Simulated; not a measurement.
Job for Al(Cl)3(NH3) cation (AlCl3H3N), SMILES N.[Cl][Al]([Cl])[Cl] (of its parts, which are bonded in the computed structure), charge +1, multiplicity 2, PBE0/def2-SVPD. The structure is a stationary point at r2SCAN-D4/def2-SVP. The multiplicity is an assumed one; no other spin state was optimised. The isomer is the one that the SMILES or the coordinates give; other isomers of the formula were not compared.

Input:
```yaml
crystal:
  periodic: [false, false, false]
  atoms:
    - {symbol: Al, position_ang: [0.00000000, -0.00000000, -0.13726855]}
    - {symbol: Cl, position_ang: [-0.78539332, 1.88519983, 0.47268793]}
    - {symbol: Cl, position_ang: [2.02532760, -0.26242935, 0.47268794]}
    - {symbol: Cl, position_ang: [-1.23993429, -1.62277048, 0.47268793]}
    - {symbol: N, position_ang: [0.00000002, -0.00000001, -2.11169585]}
    - {symbol: H, position_ang: [0.34227938, -0.88354276, -2.51357419]}
    - {symbol: H, position_ang: [0.59403079, 0.73819399, -2.51357419]}
    - {symbol: H, position_ang: [-0.93631013, 0.14534874, -2.51357420]}
basis:
  gaussian:
    orbitals: def2-SVPD
hamiltonian:
  xc: {name: PBE0}
total_charge: 1
magnetization: {spin_polarized: true, initial_magnetization: 1}
```

Program output:

```
WARN dft: RAYON_NUM_THREADS=1 ignored (pool sized by the plan → 1); use --threads N
Functional definition: PBE0
integrals: 0.15 GiB planned
1378 factors; integrals over basis functions are off by at most 1.0e-3 eV
mean field: 1.36 GiB planned
mean field evaluation 1: about -45663.3396 eV, gradient 3.9e1 eV
mean field evaluation 2: about -45660.9967 eV, gradient 4.5e1 eV
mean field evaluation 4: about -45669.3957 eV, gradient 1.0e0 eV
mean field evaluation 8: about -45669.4409 eV, gradient 1.6e-1 eV
mean field evaluation 16: about -45669.4411 eV, gradient 1.5e-4 eV
mean field evaluation 32: about -45669.3412 eV, gradient 1.7e0 eV
mean field -45669.44109699 eV, -1678.3210044556 hartree, gradient 7.4e-6 eV, S^2 0.755418; 6 other end points of the search recorded, 0 dependent functions left out
reference -45669.44114025 eV, -1678.3210060451 hartree; 37, 36 occupied and 112, 113 virtual orbitals, 1378 factors
Total energy: -45669.44114025 eV, -1678.3210060451 hartree
```

Self-consistency was reached.

Cost: roughly 13 core-seconds.
